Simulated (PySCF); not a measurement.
HLrS: from structure and modes to constants

Level of theory: PySCF, PBE0, basis Lr Stuttgart RSC 1997 with ECP60, S def2-TZVP, H def2-TZVP (scalar-relativistic core potentials, no spin–orbit coupling, density fitting).

The singlet minimum has Cs symmetry. Masses (u): Lr 262.10969, S 31.97207, H 1.00782.

```xyz
3
charge 0 multiplicity 1, angstrom
Lr    0.0071    0.2455    0.0000
S     0.0000   -2.0355    0.0000
H    -1.8509    0.7274    0.0000
```

Harmonic wavenumbers (cm⁻¹): 430.0 (a', ×1), 499.3 (a', ×1), 1550.5 (a', ×1).

**Question.** Find the principal moments of inertia and the rotational constants. What kind of rotor is it?

**Answer.** About the centre of mass I = 3.4604, 148.81, 152.27 u Å². With B = 16.8576/I this gives 4.872, 0.1133, 0.1107 cm⁻¹. The molecule is an asymmetric top with κ = -1.00.

**Question.** What is the harmonic zero-point energy?

**Answer.** Half the sum of all 3 wavenumbers, 2480/2 = 1240 cm⁻¹, which is 14.8 kJ/mol (1 cm⁻¹ = 0.0119627 kJ/mol).

**Question.** Find the vibrational entropy and heat capacity at 298.15 K.

**Answer.** With u = 1.43878 ω/T, each mode gives S = R[u/(eᵘ−1) − ln(1−e⁻ᵘ)] and C = R u² eᵘ/(eᵘ−1)².
```json
{"ω (cm⁻¹)": "430.0", "u": "2.075", "S (J/(mol K))": "3.59", "C (J/(mol K))": "5.88"}
{"ω (cm⁻¹)": "499.3", "u": "2.409", "S (J/(mol K))": "2.76", "C (J/(mol K))": "5.24"}
{"ω (cm⁻¹)": "1550.5", "u": "7.482", "S (J/(mol K))": "0.04", "C (J/(mol K))": "0.26"}
```
The sums over all modes are S = 6.4 and C = 11.4 J/(mol K); the softest mode gives 56 % of the entropy.

**Question.** Give the standard entropy (298.15 K, 1 bar) by its translational, rotational, vibrational and spin parts, and Cp.

**Answer.** Sackur–Tetrode with M = 295.09 u gives 179.8; rotation with symmetry number 1 gives 95.4; vibration 6.4; spin R ln 1 = 0.0. The total is 281.6 J/(mol K), and Cp = 4 R + 11.4 = 44.6 J/(mol K).

Only a few start shapes were tried, so a lower isomer may exist. Spin–orbit coupling, left out here, can matter for elements this heavy.

Cost: the PySCF run behind this (3 atoms in its input) took 59 s (wall time) on 4 threads of Arm Neoverse V1. The host was shared with other jobs.
